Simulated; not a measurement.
Reaction (formal exchange of groups at the Se–Si bond): `S[SiH2][SeH]` + `C#CC(N)C=C` → `C=CC(N)[SeH]` + `C#C[SiH2]S`

Calculated with an electronic-structure code (gas phase, PBE0-D4/def2-TZVP geometries, no zero-point term in ΔE). CBS: MP2 limit from def2 TZ/QZ plus the TZ coupled-cluster correction, frozen cores. DFT in def2-TZVPP. B3LYP here is the variant with VWN-RPA as its local correlation; programs differ in this. For Se outer-core shells are correlated without core-valence functions, which leaves a few kJ/mol of doubt a bond. Scalar relativity is left out up to krypton. Each species was taken in one conformer, which may not be the lowest.

Task: Is it downhill or uphill in electronic energy at CCSD(T)/CBS, and by how much? (Estimate.)

Result: The calculation gave: Uphill: ΔE = +9.5 kcal/mol.

Task: What do these levels give: PBE0-D4, B3LYP-D4, ωB97X-V, ωB97M-V, B2PLYP, r2SCAN, PBE0, SCS-MP2/def2-TZVPP, HF/def2-QZVPP, MP2/def2-QZVPP, SCS-MP2/def2-QZVPP, CCSD/CBS(def2)? (An estimate is asked.)

Result: Computed: PBE0-D4 11.3, B3LYP-D4 9.3, ωB97X-V 10.5, ωB97M-V 10.2, B2PLYP 9.2, r2SCAN 9.8, PBE0 11.5, SCS-MP2/def2-TZVPP 8.2, HF/def2-QZVPP 11.3, MP2/def2-QZVPP 9.1, SCS-MP2/def2-QZVPP 8.7, CCSD/CBS(def2) 10.0 kcal/mol.

Largest T1 diagnostic among the species: 0.012.

In def2-TZVPP, CCSD(T) changes the Hartree–Fock value by −2.8 kcal/mol (the triples alone add −0.6 kcal/mol) and MP2 changes it by −2.8 kcal/mol. From PBE to PBE0 (25 % exact exchange), in def2-TZVPP and without D4, ΔE moves by +1.1 kcal/mol.

Wall-clock times of runs on species here (7 to 13 atoms): PBE0-D4/def2-TZVPP single point (4 runs), 1.4 to 3.7 s each on 2 to 4 threads; B97M-V/def2-TZVPP single point (2 runs), 12 s each on 2 threads; MP2/def2-QZVPP single point (4 runs), 18 to 31 s each on 2 to 4 threads; PBE0-D4/def2-TZVP vibrational analysis (2 runs), 1.9 to 2 min each on 2 threads. They ran on AMD EPYC 9B45 or Arm Neoverse V1. The hosts were shared, so the times are rough. The program was a development build.
